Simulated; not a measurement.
Reactions of CH$_{9}$BGeSi (`[BH2][GeH]([CH3])[SiH3]`).

Program: an electronic-structure code. Geometries: PBE0-D4/def2-TZVP. ΔE: electronic, gas phase. CCSD(T)/CBS is the MP2 limit (def2-TZVPP, def2-QZVPP) plus CCSD(T) − MP2 in def2-TZVPP, frozen cores. This one scheme is used for every species, atoms too. For atomizations the MP2-based limit and the directly extrapolated one differ by several kJ/mol either way, and by 10 to 25 for some Ge, Se and Sn compounds, so smaller differences from it don't rank the levels. DFT in def2-TZVPP. B3LYP here is the variant with VWN-RPA as its local correlation; programs differ in this. Open shells (•) are unrestricted, without spin–orbit coupling. Spin–orbit coupling would lower the free atoms: a little for B, C, Si; clearly for Ge. Elements past krypton have def2 core potentials. For Br, Ge, Sb, Sn outer-core shells are correlated without core-valence functions, so the limit isn't a true one: a few kJ/mol of doubt a bond, and 10 to 20 or more in all where bonds break to atoms. Scalar relativity is left out up to krypton. One conformer a species, not always the lowest.

| reaction | CCSD(T)/CBS(def2) (kJ/mol) |
| --- | --- |
| `[BH2][GeH]([CH3])[SiH3]` + `C[SiH](S)Br` → `[BH2][GeH]([CH3])[CH3]` + `[SiH3][SiH](S)Br` | 45 |
| `[BH2][GeH]([CH3])[SiH3]` + `[OH][SbH2]` → `[OH][SbH][SiH3]` + `[BH2][GeH2][CH3]` | ? |
| `[BH2][GeH]([CH3])[SiH3]` + CH₄ → `[BH2][GeH]([CH3])[CH3]` + SiH₄ | 43 |
| `[BH2][GeH]([CH3])[SiH3]` + H–F → `[BH2][GeH]([CH3])[F]` + SiH₄ | -38 |
| `[BH2][GeH]([CH3])[SiH3]` + H₂ → `[BH2][GeH2][CH3]` + SiH₄ | 5 |
| `[BH2][GeH]([CH3])[SiH3]` → B• + C• + Ge• + 9 H• + Si• | 4107 |
| `[BH2][GeH]([CH3])[SiH3]` + NH₃ → `[CH3][GeH]([NH2])[SiH3]` + BH₃ | ? |
| `[BH2][GeH]([CH3])[SiH3]` + `C[O][SnH2][NH2]` → `[BH2][GeH2][SiH3]` + `C[NH][SnH2][O]C` | 69 |

(1) Fill in the missing values. (Estimate.)

Largest T1 diagnostic: 0.014, for `[OH][SbH][SiH3]`.

Results:

(1) The program gave: `[BH2][GeH]([CH3])[SiH3]` + `[OH][SbH2]` → `[OH][SbH][SiH3]` + `[BH2][GeH2][CH3]`: -7.0 kJ/mol; `[BH2][GeH]([CH3])[SiH3]` + NH₃ → `[CH3][GeH]([NH2])[SiH3]` + BH₃: +2.6 kJ/mol.

Wall times of runs on species here (2 to 14 atoms): PBE0-D4/def2-TZVPP single point (18 runs), 0.05 to 6.5 s each on 2 to 4 threads, plus one NVIDIA H100 GPU for one of the runs; PBE0-D4/def2-TZVP relaxation (18 runs), 0.15 to 36 s each on 2 to 4 threads, plus one NVIDIA H100 GPU for one of the runs; MP2/def2-QZVPP single point (12 runs), 4.6 to 46 s each on 2 to 4 threads, plus one NVIDIA H100 GPU for one of the runs; PBE0-D4/def2-TZVP vibrational analysis (15 runs), 0.15 s to 3.4 min each on 2 to 4 threads. They ran on various AMD EPYC, Arm Neoverse and Intel Xeon processors (where recorded). Some hosts and some GPUs were shared, so the times are rough. The program was a development build.
